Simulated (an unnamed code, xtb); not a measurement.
**Two isomers of C2H9GeNSi**

Structure X: `[CH3][Ge@@H]1[CH2][SiH2][NH]1`, a singlet. Structure Y: `C1[CH2][GeH2][SiH2]N1`, a singlet. Both are isolated molecules in the gas phase, relaxed with B3LYP/def2-SVP; the shapes shown needn't be the lowest conformers.

X (Å):

```yaml
atoms:
  - { symbol: C, position_ang: [-0.5686, 2.8590, 1.4954] }
  - { symbol: C, position_ang: [-1.2387, -0.4416, 1.1410] }
  - { symbol: Ge, position_ang: [-0.2506, 1.1785, 0.5277] }
  - { symbol: N, position_ang: [1.2643, 0.2375, 1.0945] }
  - { symbol: Si, position_ang: [0.4406, -1.2137, 1.6091] }
  - { symbol: H, position_ang: [0.2158, 3.5936, 1.2550] }
  - { symbol: H, position_ang: [-1.5415, 3.2865, 1.2056] }
  - { symbol: H, position_ang: [-0.5645, 2.6803, 2.5808] }
  - { symbol: H, position_ang: [-0.2750, 1.4385, -1.0031] }
  - { symbol: H, position_ang: [-1.9217, -0.2499, 1.9824] }
  - { symbol: H, position_ang: [-1.7943, -0.9594, 0.3450] }
  - { symbol: H, position_ang: [0.7811, -2.4571, 0.8446] }
  - { symbol: H, position_ang: [0.5921, -1.5570, 3.0603] }
  - { symbol: H, position_ang: [2.2467, 0.4838, 1.0519] }
```

Y (Å):

```xyz
14

C    -0.3329    1.5116    2.2891
C    -0.6860    1.8951    0.8418
Ge   -0.8526    0.2238   -0.2432
N     0.6878    0.4587    2.3261
Si    0.6195   -0.9192    1.2502
H     0.0534    2.3981    2.8236
H    -1.2627    1.2176    2.8216
H     0.1347    2.4792    0.3950
H    -1.6002    2.5068    0.8052
H    -0.3906    0.4406   -1.6991
H    -2.3046   -0.3065   -0.2628
H     0.0426   -2.1726    1.8403
H     1.9758   -1.2772    0.7347
H     1.1964    0.4123    3.2037
```

Problem. Which of the two would you expect CCSD(T)/def2-SVP + ΔMP2/def2-TZVPP electronic energies to favour?

Solution. Structure X; the calculation gives E(Y) − E(X) = +19.5 kcal/mol.

The same difference at several levels:

```tsv
level	geometry	E(Y) − E(X) (kcal/mol)	departure from the last row (kcal/mol)	job, with rough time for the two
GFN2-xTB	GFN2-xTB	−14.2	−33.8	optimisation
HF/STO-3G	GFN2-xTB	+3.0	−16.6	single point, 0.44 s
r2SCAN-D4/def2-SVP	GFN2-xTB	+13.6	−6.0	single point, 4.2 s
B3LYP/def2-SVP	B3LYP/def2-SVP	+12.7	−6.8	optimisation, 43 s
HF/def2-SVP	B3LYP/def2-SVP	+15.5	−4.0	part of the CCSD(T) run
MP2/def2-SVP	B3LYP/def2-SVP	+16.2	−3.4	part of the CCSD(T) run
CCSD(T)/def2-SVP	B3LYP/def2-SVP	+13.5	−6.0	single point
CCSD(T)/def2-SVP + ΔMP2/def2-TZVPP	B3LYP/def2-SVP	+19.5		single point, 56 s
```

As drawn, Y has 1 C–C, 1 Ge–Si, 1 C–N, 1 Ge–H in place of 1 C–Ge, 1 C–Si, 1 Ge–N, 1 C–H. Structure X has a 4-membered ring, Y a 5-membered ring.

GFN2-xTB puts the two in the other order. The largest departure from CCSD(T)/def2-SVP + ΔMP2/def2-TZVPP is that of GFN2-xTB, 33.8 kcal/mol. The last row adds to CCSD(T) the change of the MP2 difference between the two basis sets, here +6.0 kcal/mol, a large step that makes the value less sure.

With thermal terms from frequencies at re-optimised GFN2-xTB minima (ideal gas, soft modes damped towards free rotors, one conformer each, 298.15 K, 1 atm): on the last row, ΔE + ΔZPE = +20.6, ΔH = +19.9, ΔG = +21.4 kcal/mol.

The correlated steps freeze 17 core orbitals; the filled d shell of Ge is correlated, in a basis made for valence electrons. Mirror images aren't counted in ΔG. Programs: unnamed code, xtb 6.7.1; the last row on 4 threads of Arm Neoverse V1 on a shared host.
